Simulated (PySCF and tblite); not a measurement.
Values are calculated unless marked as measured or tabulated.
C6H7FOS, numbered as in [CH:1]#[C:2][C@H:3]1[CH2:4][CH2:5][S@:6](=[O:7])[C@@H:8]1[F:9].

Geometries GFN2-xTB; weights from PBE0-D3(BJ)/pcSseg-1 energies and GFN2-xTB thermal corrections, with symmetry numbers and mirror pairs. Conformers within 2.5 kcal/mol (GFN2-xTB free energy) were kept, 4 at most. Codes: tblite and PySCF.

The 5-ring runs over atoms 3–4–5–6–8.

```
conformer                                                                    shape  symmetry  E(GFN2) kcal/mol
        1   5-ring between envelope and twist (ring torsions 51, -32, 6, 22, -47°)        C1              0.00
        2  5-ring between envelope and twist (ring torsions -38, 12, 17, -41, 51°)        C1              0.55
```

(1) Which of these conformers is the most populated at 298.15 K, and with what share?

(2) Give the DFT energies and free energies relative to the lowest, and all weights.

(3) How does its share change from 250 K to 350 K?

Answers

(1) Conformer 1, about 94 %.

(2) 
```json
{"conformer": "1", "shape": "5-ring between envelope and twist (ring torsions 51, -32, 6, 22, -47°)", "E(DFT) kcal/mol": "0.00", "G(298.15 K) kcal/mol": "0.00", "weight %": "93.5"}
{"conformer": "2", "shape": "5-ring between envelope and twist (ring torsions -38, 12, 17, -41, 51°)", "E(DFT) kcal/mol": "1.62", "G(298.15 K) kcal/mol": "1.58", "weight %": "6.5"}
```

(3) From 96 % to 91 %; the mixing entropy goes from 0.33 to 0.62 cal/(mol K).


Conformer gaps in pcSseg-1 on xTB geometries can be 2 kcal/mol off for S=O, P=O and other polar bonds.

Cost: the run behind this (16 atoms in its input) took 51 s (wall time) on one thread of Arm Neoverse V2. The host was shared, so the time is rough.
